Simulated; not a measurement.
Members of the series SiXY, Y = fluoro; each row names its spin state. Gas-phase values, no solvent. One relaxed conformer stands for each flexible species; it need not be the lowest. Strings in code marks are SMILES.

Quantity: adiabatic spin-state energy, in eV. For a triplet the (2e,2o) space is a single restricted open-shell determinant. The restricted reference of `B[Si]F`, `[C-]#[N+][Si]F` and `F[SiH]` is unstable towards unrestricted orbitals.

A: `F[SiH]`: multiplicity 3 minus multiplicity 1
B: `[C-]#[N+][Si]F`: multiplicity 3 minus multiplicity 1
C: `B[Si]F`: multiplicity 3 minus multiplicity 1

Q: Rank these by adiabatic spin-state energy (lowest first), as frozen-core fic-MRCISD+Q@CASSCF(2e,2o)/cc-pVTZ // PBE0-D3(BJ)/def2-TZVP gives it.

A: C (0.417 eV), A (1.68 eV), B (2.58 eV)
